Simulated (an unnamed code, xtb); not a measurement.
**CH5F2GeO+: which of two isomers lies lower**

Structure I: `C[OH+][GeH]([F])[F]`, a singlet. Structure II: `[CH3][Ge]([OH2+])([F])[F]`, a singlet. Both are isolated ions in the gas phase, relaxed with PBE0-D3(BJ)/pcseg-1; the shapes shown needn't be the lowest conformers.

I (Å):

```csv
atom,x (Å),y (Å),z (Å)
C,0.0539,0.1556,-0.9960
F,-2.6461,-0.2739,0.5556
F,-2.5373,2.5538,0.9444
Ge,-1.7849,1.0383,1.2619
O,-0.4252,1.2389,-0.1061
H,1.0287,0.4745,-1.3676
H,0.1506,-0.7309,-0.3691
H,-0.6773,0.0065,-1.7920
H,-0.4540,2.1050,-0.5602
H,-1.1235,0.8106,2.5995
```

II (Å):

```xyz
10

C     0.2682    0.7708   -1.1562
F    -2.5950   -0.3886   -0.4847
F    -2.2084    2.3697   -0.0151
Ge   -1.4190    0.8586   -0.2837
O    -1.2148    0.4957    1.6790
H     0.6778   -0.2358   -1.0245
H     0.1005    0.9762   -2.2201
H     0.9259    1.5308   -0.7224
H    -1.4352    1.2347    2.2816
H    -1.6518   -0.3116    2.0183
```

Runs give these differences E(II) − E(I): GFN2-xTB −13.9 kcal/mol; HF/STO-3G −2.1 kcal/mol (at GFN2-xTB geometries); r2SCAN-D4/def2-SVP −21.5 kcal/mol (at GFN2-xTB geometries).

Question: Estimate E(II) − E(I) at the level CCSD(T)/def2-SVP + ΔMP2/def2-TZVPP.

Answer: Calculated at CCSD(T)/def2-SVP + ΔMP2/def2-TZVPP: E(II) − E(I) = −23.9 kcal/mol, so structure II lies lower.

How the difference moves with the method:

```
                             level             geometry  E(II) − E(I) (kcal/mol)  departure from the last row (kcal/mol)  job, with rough time for the two
                          GFN2-xTB             GFN2-xTB                     −13.9                                   +10.0                      optimisation
                         HF/STO-3G             GFN2-xTB                      −2.1                                   +21.9              single point, 0.34 s
                r2SCAN-D4/def2-SVP             GFN2-xTB                     −21.5                                    +2.4               single point, 2.1 s
               PBE0-D3(BJ)/pcseg-1  PBE0-D3(BJ)/pcseg-1                     −23.2                                    +0.7                optimisation, 42 s
                       HF/def2-SVP  PBE0-D3(BJ)/pcseg-1                     −18.4                                    +5.5           part of the CCSD(T) run
                      MP2/def2-SVP  PBE0-D3(BJ)/pcseg-1                     −23.2                                    +0.7           part of the CCSD(T) run
                  CCSD(T)/def2-SVP  PBE0-D3(BJ)/pcseg-1                     −21.2                                    +2.7                      single point
CCSD(T)/def2-SVP + ΔMP2/def2-TZVPP  PBE0-D3(BJ)/pcseg-1                     −23.9                                                        single point, 27 s
```

As drawn, II has 1 C–Ge, 1 O–H in place of 1 C–O, 1 Ge–H.

The levels shown agree on the order. The largest departure from CCSD(T)/def2-SVP + ΔMP2/def2-TZVPP is that of HF/STO-3G, 21.9 kcal/mol. The last row adds to CCSD(T) the change of the MP2 difference between the two basis sets, here −2.7 kcal/mol.

With harmonic frequencies from PBE0-D3(BJ)/pcseg-1 (ideal gas, rigid rotor, one conformer each, 200 K, 1 atm): on the last row, ΔE + ΔZPE = −23.9 kcal/mol. A mode under 50 cm⁻¹ makes harmonic enthalpies and free energies unreliable, so none is given.

The correlated steps freeze 13 core orbitals; the filled d shell of Ge is correlated, in a basis made for valence electrons. Programs: unnamed code, xtb 6.7.1; the last row on 2 threads of Intel(R) Xeon(R) 6975P-C (Granite Rapids) on a shared host.
